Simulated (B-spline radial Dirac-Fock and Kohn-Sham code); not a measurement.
Method: Dirac-Fock (average of configuration) total-energy differences with a finite nucleus, the Breit interaction including its frequency dependence, and self-energy and vacuum-polarisation corrections. Computed with a B-spline atomic structure program. Free atoms and ions in their tabulated ground configurations, energies from the vacuum level.

Question: Order these levels by binding energy, lowest first.
A. Ga⁺ 3p3/2
B. Pb⁵⁺ 4f7/2
C. Fe³⁺ 3s
D. K⁵⁺ 3s
E. Po⁶⁺ 5d3/2
F. Db⁵⁺ 5d5/2

Answer: E (111.4 eV), D (115.6 eV), A (123.7 eV), C (149.9 eV), B (206.5 eV), F (247.1 eV).
